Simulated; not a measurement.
Be+, configuration 1s1.75 2s1.25 (fractional occupations, a model configuration). Method: scalar-relativistic Kohn-Sham, r2SCAN, spin-polarised, spherical densities, finite nucleus; open shells are filled with parallel spins first; meta-GGA in the generalised Kohn-Sham scheme; Fermi nuclear charge, rms radius 2.519 fm; computed with a radial shooting solver on a logarithmic mesh with Libxc functionals.

Normalised radial functions P(r) = r R(r), r in bohr:

r         1s up    2s up  2s down
0.01893  0.2643   0.0623   0.0584
0.02565  0.3486   0.0821   0.0770
0.03505  0.4587   0.1079   0.1012
0.0475   0.5915   0.1390   0.1303
0.06437  0.7496   0.1756   0.1647
0.08794  0.9326   0.2171   0.2038
0.1192   1.1173   0.2572   0.2415
0.1615   1.2827   0.2886   0.2714
0.2207   1.3932   0.2983   0.2812
0.2991   1.3989   0.2679   0.2539
0.4053   1.2707   0.1798   0.1728
0.5537   1.0023   0.0190   0.0231
0.7504   0.6641  -0.1978  -0.1758
1.017    0.3468  -0.4463  -0.4091
1.389    0.1340  -0.6523  -0.6146
1.883    0.0363  -0.7134  -0.6893
2.552    0.0057  -0.5908  -0.5997
3.486    0.0004  -0.3452  -0.3813
4.725    0.0000  -0.1335  -0.1680
6.404    0.0000  -0.0300  -0.0466

1s up: eigenvalue -130.23 eV, 0 radial nodes, <r> = 0.406 bohr, 90 % of the charge inside 0.729 bohr. 2s up: eigenvalue -15.755 eV, 1 radial node at r = 0.571 bohr, <r> = 2.16 bohr, 90 % of the charge inside 3.32 bohr. 2s down: eigenvalue -13.341 eV, 1 radial node at r = 0.576 bohr, <r> = 2.29 bohr, 90 % of the charge inside 3.56 bohr.

Cost: the calculation behind this needed 0.25 s on one thread (processor not recorded).
